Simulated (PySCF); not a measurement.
## A small calculation by hand: chemical shift, span and skew from a shielding tensor

ammonium with 1 NH3 (H₇N₂), SMILES N.[NH4+] (of its parts, which are bonded in the computed structure), charge +1, multiplicity 1. Atoms are numbered in the order given.

```xyz
9

N      0.0000     0.0000    -1.3017
H      0.8489    -0.4192    -1.6748
H     -0.0614     0.9448    -1.6748
H     -0.7875    -0.5256    -1.6748
H      0.0000     0.0000     0.0000
N      0.0000     0.0000     1.3017
H      0.8489     0.4192     1.6748
H     -0.7875     0.5256     1.6748
H     -0.0614    -0.9448     1.6748
```
Charge +1, spin multiplicity 1.

Geometry: PBE0-D3(BJ)/def2-TZVP. The geometry has at least one imaginary mode, so it is a saddle point at that level.

GIAO shieldings from PySCF with PBE/pcSseg-2, non-relativistic, no solvent. The symmetric part of the tensor of N1 has the principal values 217.1, 217.1, 234.8 ppm. The same nucleus in NH3 has σ = 262.8 ppm at this level (PySCF, at its B3LYP-D3(BJ)/def2-TZVP geometry).

Work out the isotropic shielding, the ¹⁵N shift against NH3, the span and the skew.


σ(iso) = (σ11 + σ22 + σ33)/3 = 223.0 ppm. δ = σ(ref) − σ(iso) = 262.8 − (223.0) = 39.8 ppm.
Span Ω = σ33 − σ11 = 17.7 ppm. Skew κ = 3(σ(iso) − σ22)/Ω = 1.00, an axial tensor. Tumbling in solution averages the tensor to δ; in a static solid the shielding alone would spread this spin-1/2 line over Ω.
